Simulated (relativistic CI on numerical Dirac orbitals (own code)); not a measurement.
## Line list: Forbidden lines, No XX

These numbers are calculated, not measured: Dirac-Coulomb-Breit CI, orbitals from a KLI potential per configuration, model QED, unscaled Slater integrals (own radial code, finite nucleus).

Configuration list (outside the closed core [Xe] 4f14 5d10): 5f3.6s2, 5f5, 5f4.6s, 5f2.6s2.6p, 5f3.6s.6p, 5f2.6s.6p2, 5f2.6s2.5g, 5f.6s2.6p.6d, 5f2.6s2.6d, 5f2.6s2.7s, 5f.6s2.6p2, 6s2.6p3, 5f.6s.6p3, 6s2.5g.6p2, 6s2.6p2.6d, 6s2.6p2.7s. Double excitations out of closed p, d and f shells are left out; levels of such configurations are missing from the list, as are those of other unlisted configurations, and high levels can miss mixing partners.

| λ vac (Å) | Lower | Upper | Type | A (s⁻¹) | log gf |
| --- | --- | --- | --- | --- | --- |
| 1936.2 | 5f3.6s2 4I°_11/2 [3] | 5f3.6s2 2H°_11/2 [22] | M1 | 8.09e+01 | -6.26 |
| 2107.0 | 5f3.6s2 4I°_11/2 [3] | 5f3.6s2 4G°_9/2 [18] | M1 | 8.81e+01 | -6.23 |
| 2216.7 | 5f3.6s2 4I°_9/2 [1] | 5f3.6s2 2G°_7/2 [9] | M1 | 6.61e+01 | -6.41 |
| 2361.2 | 5f3.6s2 4F°_3/2 [2] | 5f3.6s2 2D°_5/2 [17] | M1 | 1.54e+02 | -6.11 |
| 2393.2 | 5f3.6s2 4F°_3/2 [2] | 5f3.6s2 2P°_1/2 [15] | M1 | 3.10e+02 | -6.27 |
| 2557.8 | 5f3.6s2 4S°_3/2 [7] | 5f3.6s2 2D°_5/2 [23] | M1 | 1.29e+02 | -6.12 |
| 2614.1 | 5f3.6s2 2G°_9/2 [5] | 5f3.6s2 2H°_11/2 [22] | M1 | 2.16e+02 | -5.58 |
| 2650.4 | 5f3.6s2 4I°_11/2 [3] | 5f3.6s2 2K°_13/2 [13] | M1 | 6.58e+02 | -5.01 |
| 2715.0 | 5f3.6s2 4I°_9/2 [1] | 5f3.6s2 2G°_9/2 [5] | M1 | 3.50e+02 | -5.41 |
| 2730.4 | 5f3.6s2 4I°_11/2 [3] | 5f3.6s2 2H°_11/2 [12] | M1 | 4.08e+01 | -6.26 |
| 2751.6 | 5f3.6s2 2G°_7/2 [9] | 5f3.6s2 2D°_5/2 [23] | M1 | 1.84e+02 | -5.90 |
| 2791.8 | 5f3.6s2 4I°_13/2 [6] | 5f3.6s2 2H°_11/2 [22] | M1 | 4.96e+01 | -6.16 |
| 2935.4 | 5f3.6s2 2G°_9/2 [5] | 5f3.6s2 4G°_9/2 [18] | M1 | 2.91e+02 | -5.43 |
| 2980.9 | 5f3.6s2 4I°_13/2 [6] | 5f3.6s2 2L°_15/2 [20] | M1 | 2.52e+02 | -5.27 |
| 3057.2 | 5f3.6s2 4S°_3/2 [7] | 5f3.6s2 2D°_3/2 [21] | M1 | 5.07e+02 | -5.55 |
| 3481.4 | 5f3.6s2 4G°_5/2 [4] | 5f3.6s2 2D°_5/2 [17] | M1 | 1.31e+02 | -5.84 |
| 3561.1 | 5f3.6s2 4F°_5/2 [8] | 5f3.6s2 2G°_7/2 [19] | M1 | 4.31e+02 | -5.18 |
| 3750.7 | 5f3.6s2 2G°_7/2 [9] | 5f3.6s2 2G°_7/2 [19] | M1 | 1.46e+02 | -5.61 |
| 3866.0 | 5f3.6s2 2G°_9/2 [5] | 5f3.6s2 4F°_9/2 [16] | M1 | 1.67e+02 | -5.43 |
| 3878.0 | 5f3.6s2 2G°_7/2 [9] | 5f3.6s2 4G°_9/2 [18] | M1 | 1.29e+02 | -5.53 |
| 4266.5 | 5f3.6s2 4I°_9/2 [1] | 5f3.6s2 4I°_11/2 [3] | M1 | 4.37e+02 | -4.84 |
| 4304.6 | 5f3.6s2 2G°_9/2 [5] | 5f3.6s2 2H°_11/2 [12] | M1 | 6.35e+01 | -5.67 |
| 4340.5 | 5f3.6s2 4F°_3/2 [2] | 5f3.6s2 4F°_5/2 [8] | M1 | 2.02e+02 | -5.47 |
| 4566.0 | 5f3.6s2 4I°_13/2 [6] | 5f3.6s2 2K°_13/2 [13] | M1 | 7.00e+01 | -5.51 |
| 4607.4 | 5f3.6s2 4F°_3/2 [2] | 5f3.6s2 4S°_3/2 [7] | M1 | 1.79e+02 | -5.64 |
| 4624.7 | 5f3.6s2 4I°_15/2 [10] | 5f3.6s2 2L°_15/2 [20] | M1 | 1.47e+02 | -5.12 |
| 5188.4 | 5f3.6s2 4G°_5/2 [4] | 5f3.6s2 4G°_7/2 [11] | M1 | 2.28e+02 | -5.13 |
| 5765.5 | 5f3.6s2 4G°_7/2 [11] | 5f3.6s2 4G°_9/2 [18] | M1 | 7.54e+01 | -5.43 |
| 6317.6 | 5f3.6s2 4I°_11/2 [3] | 5f3.6s2 4I°_13/2 [6] | M1 | 1.28e+02 | -4.97 |
| 8386.2 | 5f3.6s2 4I°_13/2 [6] | 5f3.6s2 4I°_15/2 [10] | M1 | 3.29e+01 | -5.26 |

Terms are leading LS components. Brackets give the number of a level in order of energy, since labels repeat. The list gives strong lines, with weight on those to low levels, among the lowest 200 of 1906 levels, so that lines to higher ones, which can be the strongest, are missing. Levels whose partners in the same complex of configurations lie outside the list can be far off, and so can their lines. Rates are taken at the computed energies, electric ones in the length gauge.

At this charge transitions that keep the count of f electrons are usually good to a few per cent. Terms inside the open d or f shell come out 10 to 20 % too wide with unscaled integrals. Levels that differ in their count of f electrons can be misplaced by several ten thousand cm⁻¹, since the correlation energy of f electrons is missing or only estimated; rates across such gaps can be off by orders of magnitude.

From the table, what is the radiative lifetime of 5f3.6s2 4G°_9/2?

The listed rates from this level add up to about 5.84e+02 s⁻¹, 99 % of its decay; with all channels τ = 1.69e-03 s.

LS names give the leading component of a level, which can be under half, so a name can repeat, a term be missing and a line seem to break the LS rules.

Cost: the calculation behind this needed 1.6 s of wall time on one thread of Intel Xeon 6975P-C (Granite Rapids). The host was shared with other jobs, which can slow a run.
